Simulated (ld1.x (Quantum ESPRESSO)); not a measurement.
# Plane-wave convergence, RRKJ potential for Ni (Z = 28)

Ni, norm-conserving RRKJ (Kleinman–Bylander form), made with ld1.x (Quantum ESPRESSO) 7.5 (revPBE, non-relativistic). Core [Ne], reference 3s2 3p6 3d8 4s1.5 4p0.5. Waves: 3s (bound): rc 0.85 bohr; 3d (bound): rc 1.20 bohr; 4f channel at -0.15 Ry: rc 1.05 bohr; 3p (bound): rc 0.95 bohr. Local part: the p channel. Core correction: a·sin(br)/r model core inside 0.80 bohr. rho0 = 0.01.

Occupied shells without a wave of their own: 4p, 4s. They enter only through the test configuration that unscreens the potential, and ld1.x also counts them in the model core charge.

The pseudo-atom Hamiltonian at the reference potential is diagonalised in spherical Bessel functions j_l(qr) that vanish at 20 bohr, with q² up to the cutoff. All-electron valence levels (Ry): 3s -8.0204, 4s -0.4477, 3d -0.7467, 3p -5.2720, 4p -0.1236.

Problem. How do the lowest levels (Ry) of each channel move with the cutoff, and are there ghosts?

Solution.

```csv
cutoff (Ry),s #1,s #2,s #3,d #1,d #2,f #1,f #2,p #1,p #2,Σ f·Δε (mRy)
8,-5.8658,-0.2942,-0.0112,0.0342,0.1223,0.0888,0.2149,-1.5173,-0.0334,33367.4
21,-6.2754,-0.3403,-0.0160,0.0334,0.1179,0.0888,0.2149,-3.7975,-0.0813,18767.6
50,-7.2601,-0.3952,-0.0208,-0.0509,0.0425,0.0888,0.2149,-5.1993,-0.1211,7610.9
90,-7.9278,-0.4436,-0.0248,-0.7039,0.0361,0.0888,0.2149,-5.2692,-0.1244,557.5
180,-8.0185,-0.4520,-0.0254,-0.7467,0.0360,0.0888,0.2149,-5.2719,-0.1245,5.1
350,-8.0205,-0.4521,-0.0254,-0.7468,0.0360,0.0888,0.2149,-5.2720,-0.1245,0.1
400,-8.0205,-0.4521,-0.0254,-0.7468,0.0360,0.0888,0.2149,-5.2720,-0.1245,0.0
```

Result: no extra level below or beside the all-electron valence levels (s, d, f, p tested); 10 mRy is reached at 160 Ry and 1 mRy at 260 Ry.

ld1.x takes every shell without a wave as core, so the model core holds the 4p, 4s electrons as well and exchange and correlation see them twice. This cancels in the reference configuration, but the file is broken for other ones, and its errors say nothing about a proper core correction. Its largest configuration-test error is -1286 meV.

Cost: the calculation behind this took 1.4 s (wall time) on one thread (processor not recorded).
